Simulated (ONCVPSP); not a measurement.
## Debugging a pseudopotential input (Yb, ONCVPSP 4.0.1)

Command:

```bash
oncvpsp.x < Yb.dat > Yb.out
```

Input:

```
# ATOM AND REFERENCE CONFIGURATION
# atsym  z   nc   nv     iexc    psfile
  Yb 70.00   10    4        3      upf
#
#   n    l    f
    1    0    2.00
    2    0    2.00
    2    1    6.00
    3    0    2.00
    3    1    6.00
    3    2   10.00
    4    0    2.00
    4    1    6.00
    4    2   10.00
    4    3   13.00
    5    0    2.00
    5    1    6.00
    5    2    1.00
    6    0    2.00
#
# PSEUDOPOTENTIAL AND OPTIMIZATION
# lmax
    2
#
#   l,   rc,      ep,       ncon, nbas, qcut
    0    1.70    0.00    4    8    6.20
    1    1.40    0.00    5    8    5.50
    2    3.30    0.00    3    7    5.20
#
# LOCAL POTENTIAL
# lloc, lpopt,  rc(5),   dvloc0
    4    5    1.15   -1.00
#
# VANDERBILT-KLEINMAN-BYLANDER PROJECTORs
# l, nproj, debl
    0    2    0.40
    1    2    1.40
    2    2    0.40
#
# MODEL CORE CHARGE
# icmod, fcfact, rcfact
    1    0.00    0.00
#
# LOG DERIVATIVE ANALYSIS
# epsh1, epsh2, depsh
   -4.00    5.00    0.02
#
# OUTPUT GRID
# rlmax, drl
    6.00    0.01
#
# TEST CONFIGURATIONS
# ncnf
    4
# nvcnf
#   n    l    f
    4
    5    0    2.00
    5    1    6.00
    5    2    1.00
    6    0    1.00
#
    4
    5    0    2.00
    5    1    6.00
    5    2    1.00
    6    0    0.00
#
    4
    5    0    2.00
    5    1    6.00
    5    2    0.00
    6    0    0.00
#
    4
    5    0    2.00
    5    1    6.00
    5    2    2.00
    6    0    1.00
#
```

This is an input that runs to its end, with one change: model core set to icmod 1, fcfact 0.00, rcfact 0.00. The unchanged file is no sound one. Note: no bound ghost flagged; GHOST(+) flagged for s at 43.7 eV, d at 173.5 eV, p at 261.0 eV.

**Question.** How does the run end?

**Answer.** The program refuses the input: "test_data: must have fcfact>0.0 for icmod= 1 or 3".

```
ONCVPSP  (Optimized Norm-Conservinng Vanderbilt PSeudopotential)
scalar-relativistic version 4.0.1

test_data: must have fcfact>0.0 for icmod= 1 or 3
ERROR: test_data found   1 ERROR; stopping
```
